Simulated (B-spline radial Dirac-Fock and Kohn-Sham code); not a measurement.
Two-hole binding energies of Hs

System: neutral hassium in the configuration [Rn] 5f14 6d6 7s1 7p1 (not the ground configuration).

These are calculated numbers from an atomic code on a B-spline grid; the model is Dirac-Fock ΔSCF + Breit + QED. U is the two-hole binding energy less the two single-hole energies, the effective repulsion of the holes after relaxation. Each two-hole energy is an average over J within one jj subconfiguration.

| holes | E(a) (eV) | E(b) (eV) | E(ab) (eV) | U (eV) |
| --- | --- | --- | --- | --- |
| 1s⁻¹ 2p1/2⁻¹ | 173038.5 | 33714.8 | 207669.3 | 916.0 |
| 1s⁻¹ 3d3/2⁻¹ | 173038.5 | 5961.6 | 179178.3 | 178.2 |
| 2s⁻¹ 2p3/2⁻¹ | 34772.5 | 24997.3 | 60120.5 | 350.6 |
| 2p3/2⁻² | 24997.3 | 24997.3 | 50375.0 | 380.3 |
| 2s⁻¹ 3p1/2⁻¹ | 34772.5 | 8812.2 | 43775.1 | 190.4 |
| 2s⁻¹ 3d3/2⁻¹ | 34772.5 | 5961.6 | 40907.3 | 173.1 |
| 2p1/2⁻¹ 3p3/2⁻¹ | 33714.8 | 6707.7 | ? | ? |
| 2p1/2⁻¹ 3d3/2⁻¹ | 33714.8 | 5961.6 | 39849.9 | 173.5 |
| 2p3/2⁻¹ 3d3/2⁻¹ | 24997.3 | 5961.6 | 31132.1 | 173.1 |
| 2p3/2⁻¹ 3d5/2⁻¹ | 24997.3 | 5589.0 | 30741.9 | 155.6 |
| 3d3/2⁻¹ 3d5/2⁻¹ | 5961.6 | 5589.0 | 11674.4 | 123.8 |
| 4f5/2⁻¹ 4f7/2⁻¹ | 872.3 | 844.1 | 1762.9 | 46.5 |
| 5p3/2⁻² | 405.4 | 405.4 | 832.0 | 21.3 |
| 5d3/2⁻¹ 5d5/2⁻¹ | 254.2 | 230.3 | 504.9 | 20.4 |

Question: Give the missing two-hole energy and U.

Answer: E(ab) = 40583.9 eV and U = 161.4 eV.
